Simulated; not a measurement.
Reaction R1 + R2 → P1, each structure at its B3LYP-D3(BJ)/def2-TZVP stationary point, reached from a drawn start (curvature not checked).
R1: H2O (SMILES O), charge 0, multiplicity 1.
P1, BGeH7O2 (SMILES B[O][GeH3].O) (charge 0, multiplicity 1, Z-matrix in Å and degrees):
```
O
B 1 1.3451
H 2 1.1966 1 117.71
H 2 1.2003 3 121.49 1 -179.86
Ge 1 1.8264 2 127.31 3 -179.97
H 5 1.5285 1 105.87 2 -120.22
H 5 1.5302 6 113.22 1 115.23
H 5 1.5369 6 112.82 7 129.03
H 1 1.9747 2 133.50 3 4.78
O 9 0.9691 1 146.64 2 177.12
H 10 0.9619 9 105.66 1 123.01
```
R2: BGeH5O (SMILES B[O][GeH3]), charge 0, multiplicity 1.

P less R. No zero-point or thermal terms; no spin–orbit coupling. One arrangement of each flexible species, with no search for the lowest. No counterpoise correction.

Correlated levels freeze the cores. In cc and def2 sets filled d and f shells under p-block atoms count as core.

Run with an electronic-structure code (Gaussian basis) for Hartree–Fock, density functionals and correlated methods. Each number belongs to the level named beside it.

Total energies in hartree:

```tsv
structure	PBE/def2-TZVPPD	B3LYP/def2-TZVPPD	CCSD(T)/aug-cc-pVTZ
R1	-76.383563	-76.469448	-76.342293
P1	-2256.099576	-2256.698069	-2254.829318
R2	-2179.708899	-2180.222558	-2178.478031
```

Q: Work out the reaction energy at each level in kcal/mol (1 hartree = 627.50947 kcal/mol), and say how far PBE/def2-TZVPPD lies from CCSD(T)/aug-cc-pVTZ.

A: 
- PBE/def2-TZVPPD: (-2256.099576) − (-76.383563) − (-2179.708899) = -0.007114 hartree = -4.46 kcal/mol
- B3LYP/def2-TZVPPD: (-2256.698069) − (-76.469448) − (-2180.222558) = -0.006063 hartree = -3.80 kcal/mol
- CCSD(T)/aug-cc-pVTZ: (-2254.829318) − (-76.342293) − (-2178.478031) = -0.008994 hartree = -5.64 kcal/mol
PBE/def2-TZVPPD less CCSD(T)/aug-cc-pVTZ: 1.18 kcal/mol. CCSD(T)/aug-cc-pVTZ is the level counted from, the highest shown, and no exact or measured value.

The program is a first-principles code.
